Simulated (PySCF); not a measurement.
Two-photon absorption: `C=C=CC[SH](=O)=O`, C4H6O2S

Geometry:
```json
{"atom": "C1", "x (Å)": "2.692", "y (Å)": "-0.692", "z (Å)": "0.003"}
{"atom": "C2", "x (Å)": "1.495", "y (Å)": "-0.318", "z (Å)": "-0.360"}
{"atom": "C3", "x (Å)": "0.299", "y (Å)": "0.071", "z (Å)": "-0.734"}
{"atom": "C4", "x (Å)": "-0.610", "y (Å)": "0.889", "z (Å)": "0.119"}
{"atom": "S5", "x (Å)": "-2.067", "y (Å)": "-0.052", "z (Å)": "0.616"}
{"atom": "O6", "x (Å)": "-2.642", "y (Å)": "-0.667", "z (Å)": "-0.571"}
{"atom": "O7", "x (Å)": "-2.862", "y (Å)": "0.771", "z (Å)": "1.514"}
{"atom": "H8", "x (Å)": "3.571", "y (Å)": "-0.078", "z (Å)": "-0.223"}
{"atom": "H9", "x (Å)": "2.855", "y (Å)": "-1.634", "z (Å)": "0.537"}
{"atom": "H10", "x (Å)": "-0.088", "y (Å)": "-0.239", "z (Å)": "-1.712"}
{"atom": "H11", "x (Å)": "-0.143", "y (Å)": "1.253", "z (Å)": "1.045"}
{"atom": "H12", "x (Å)": "-1.050", "y (Å)": "1.745", "z (Å)": "-0.419"}
{"atom": "H13", "x (Å)": "-1.455", "y (Å)": "-1.049", "z (Å)": "1.354"}
```

Computed with TDDFT B3LYP/aug-cc-pVDZ excited states, vertical, gas phase in PySCF. Geometry: PBE0-D3(BJ)/def2-SVP.

(1) Give the one- and two-photon strengths of the lowest singlets.

Results:

(1) δ for parallel linear polarisation; σ at the peak of a Lorentzian of half width 0.1 eV, single beam; Ω is circular over linear.
| state | E (eV) | f | photon λ (nm) | δ (au) | σ (GM) | Ω | main |
| --- | --- | --- | --- | --- | --- | --- | --- |
| S1 | 5.61 | 0.005 | 442 | 23.1 | 0.27 | 0.50 | HOMO→LUMO+1 0.67, HOMO−1→LUMO 0.14 |
| S2 | 5.85 | 0.005 | 424 | 2.22 | 0.03 | 1.50 | HOMO−1→LUMO 0.60, HOMO→LUMO+1 0.15 |
| S3 | 6.20 | 0.050 | 400 | 43.4 | 0.61 | 0.95 | HOMO→LUMO+2 0.47, HOMO→LUMO 0.39 |
| S4 | 6.51 | 0.108 | 381 | 150 | 2.33 | 0.91 | HOMO→LUMO+2 0.31, HOMO→LUMO 0.23 |
| S5 | 6.65 | 0.027 | 373 | 64 | 1.04 | 0.73 | HOMO−1→LUMO+2 0.35, HOMO−1→LUMO+1 0.28 |

Among these, the strongest one-photon state is S4, the strongest two-photon state S4, with a dipole change of 6.6 D (relaxed, norm of the difference vector).

The PySCF run behind this (13 atoms in its input) took 47 s on one thread of Arm Neoverse V1. The host was shared, so the time is rough.
